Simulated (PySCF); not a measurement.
A PySCF script (with the pyscf-properties extension) for the NMR shieldings of SMILES O=CO[C@@H]1[SiH2][C@H]1[O][GeH3], C₃H₈GeO₃Si, on a GFN2-xTB geometry:

```python
import basis_set_exchange as bse
import numpy as np
from pyscf import gto, dft
from pyscf.prop import nmr

atoms = """
O    -2.727787   -0.343568   -0.376386
C    -2.232129   -1.395375   -0.044254
O    -1.087083   -1.519094    0.557388
C    -0.419198   -0.297036    0.806147
Si   -1.268005    1.420840    0.652661
C    -0.001632    0.521683   -0.427548
O     1.319480    0.970239   -0.450842
Ge    2.754575   -0.019837   -0.615421
H    -2.709905   -2.371135   -0.208378
H     0.376006   -0.485733    1.520167
H    -0.561003    2.241506    1.636276
H    -2.550812    1.961659    0.281773
H    -0.312036    0.067435   -1.367096
H     3.797774    1.040037   -0.619364
H     2.907338   -0.973484    0.539292
H     2.706816   -0.809192   -1.895826
"""
names = dict.fromkeys(["O", "C", "Si", "Ge", "H"], "pcSseg-1")
basis = {el: gto.basis.parse(bse.get_basis(n, elements=[el], fmt="nwchem")) for el, n in names.items()}
mol = gto.M(atom=atoms, basis=basis, charge=0, verbose=0)
mf = dft.RKS(mol, xc="PBE0")
mf.grids.level = 2
mf.grids.alignment = dft.numint.BLKSIZE   # the property module wants whole blocks of grid points
mf.conv_tol = 1e-9
mf.kernel()

calc = nmr.RKS(mf)   # GIAO
C = mf.mo_coeff
Co = C[:, mf.mo_occ > 0]
resp = mf.gen_response(singlet=True, hermi=2)
def vind(x):   # induced exchange potential for any number of trial vectors
    d = np.einsum("pi,xij,qj->xpq", C, 2 * x.reshape(-1, C.shape[1], Co.shape[1]), Co, optimize=True)
    return np.einsum("xpq,pi,qj->xij", resp(d - d.transpose(0, 2, 1)), C, Co, optimize=True).ravel()
mo1, _ = nmr.rhf.solve_mo1(calc, with_cphf=vind)
sigma = calc.kernel(mo1)
for i, s in enumerate(sigma):   # ppm
    print("%2d %-2s %9.2f" % (i, mol.atom_pure_symbol(i), np.trace(s) / 3))
```

Problem. Give the expected output.

Solution. 
```
 0 O    -109.78
 1 C      17.62
 2 O      95.02
 3 C     122.13
 4 Si    463.98
 5 C     121.30
 6 O     324.21
 7 Ge   1425.52
 8 H      23.82
 9 H      27.79
10 H      28.41
11 H      27.26
12 H      27.72
13 H      27.22
14 H      26.69
15 H      26.99
```

These numbers come from an equivalent density-fitted implementation of the same equations, which agrees with the script to about 0.01 ppm for H and up to a few tenths of a ppm for heavy atoms, so last digits may differ.

Relativistic effects, spin–orbit coupling among them, are left out; they matter for Ge and for the light atoms bonded to it.

Size and cost of the density-fitted run: 207 basis functions, 91 s wall time on 1 thread of an Arm Neoverse N1, shared host; peak memory 1 GiB.
